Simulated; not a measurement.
The numbers below are computed, except where a source is named.
N2+, 5 electrons, occupied as [He] 2s1.5 2p1 3p0.5 (fractional occupations, a model configuration). Level of theory: scalar-relativistic Kohn-Sham, PBE, spin-polarised, spherical densities, point nucleus; open shells are filled with parallel spins first (a radial shooting solver on a logarithmic mesh with Libxc functionals).

Normalised radial functions P(r) = r R(r), r in bohr:

r	2s up	2p up	3p up
0.007147	0.0646	0.0007	0.0003
0.009014	0.0803	0.0011	0.0005
0.01137	0.0996	0.0017	0.0007
0.01445	0.1238	0.0027	0.0011
0.01822	0.1519	0.0042	0.0018
0.02298	0.1850	0.0066	0.0028
0.02898	0.2233	0.0103	0.0044
0.03685	0.2680	0.0162	0.0068
0.04647	0.3146	0.0249	0.0105
0.0586	0.3619	0.0379	0.0160
0.0739	0.4055	0.0573	0.0242
0.09395	0.4393	0.0867	0.0366
0.1185	0.4511	0.1273	0.0537
0.1494	0.4302	0.1836	0.0773
0.1884	0.3632	0.2589	0.1086
0.2395	0.2332	0.3592	0.1497
0.3021	0.0437	0.4769	0.1967
0.381	-0.2011	0.6091	0.2468
0.4805	-0.4759	0.7425	0.2915
0.6108	-0.7452	0.8613	0.3183
0.7703	-0.9304	0.9269	0.3054
0.9714	-0.9841	0.9125	0.2328
1.225	-0.8844	0.8037	0.0895
1.545	-0.6662	0.6182	-0.1138
1.964	-0.4033	0.3975	-0.3446
2.477	-0.1956	0.2123	-0.5230
3.124	-0.0719	0.0895	-0.5973
3.939	-0.0186	0.0278	-0.5287
5.008	-0.0029	0.0055	-0.3524
6.315	-0.0003	0.0007	-0.1759
7.964	0.0000	0.0000	-0.0600
10.04	0.0000	0.0000	-0.0128

2s up: eigenvalue -55.414 eV, 1 radial node at r = 0.316 bohr, <r> = 1.14 bohr, 90 % of the charge inside 1.76 bohr. 2p up: eigenvalue -43.926 eV, 0 radial nodes, <r> = 1.09 bohr, 90 % of the charge inside 1.78 bohr. 3p up: eigenvalue -13.214 eV, 1 radial node at r = 1.37 bohr, <r> = 3.46 bohr, 90 % of the charge inside 5.13 bohr.

Time and hardware: the run behind this took 0.14 s on one thread (processor not recorded).
